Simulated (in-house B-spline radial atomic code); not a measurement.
## Md³⁺: [Rn] (5f5/2)6 (5f7/2)6

All numbers are computed (Dirac-Hartree-Fock, average of the jj configuration; Fermi nucleus of rms radius 5.89206 fm) with a radial B-spline atomic code at the basis-set limit, not measured.

Screening seen three ways: the hydrogenic charge with the same mean radius, Z_r = [3n² - l(l+1)]/(2<r>), the one with the same energy, Z_e = n√(-2ε), and Slater's rules. Values are occupation-weighted means over j. An effective charge above Z reflects the relativistic contraction of the inner shells.

```csv
shell,electrons,ε (eV),<r> (bohr),Z_r,Z_e,Slater
1s,2,-146700,0.01181,127.00,103.84,100.70
2s,2,-28655,0.04864,123.36,91.79,96.85
2p,6,-23596,0.0465,107.53,83.29,96.85
3s,2,-7558,0.1273,106.09,70.71,89.75
3p,6,-6143.9,0.1326,94.30,63.75,89.75
3d,10,-4816.9,0.1232,85.21,56.45,79.85
4s,2,-2096.8,0.2744,87.46,49.66,73.25
4p,6,-1623.3,0.2966,77.55,43.69,73.25
4d,10,-1125.5,0.3094,67.86,36.38,61.85
4f,14,-664.16,0.2994,60.12,27.95,50.45
5s,2,-524.18,0.5606,66.89,31.03,43.35
5p,6,-367.75,0.6297,57.96,25.99,43.35
5d,10,-194.56,0.7339,47.01,18.91,29.85
6s,2,-103.54,1.236,43.68,16.55,13.05
6p,6,-62.445,1.515,34.97,12.85,13.05
5f,12,-43.993,1.022,30.83,8.99,19.15
```

The least bound orbital is 5f7/2 at -42.46 eV, while the most diffuse is 6p3/2 (<r> = 1.598 bohr against 1.039 bohr): energy order and size order differ.

For the 1s electron the small component carries 15.9 % of the norm, the zero-frequency Breit interaction raises the level by 713 eV, self-energy by 518.4 eV, and vacuum polarisation lowers it by 149.9 eV.

The density falls to 0.001 bohr⁻³ at 3.269 bohr; Σ<r²> = 47.248 bohr² gives, by the non-relativistic formula and without the paramagnetism of open shells, a Langevin diamagnetic susceptibility of -37.42×10⁻⁶ cm³/mol.

Run time: the calculation behind this needed 1.5 s of wall time on one thread (processor not recorded).
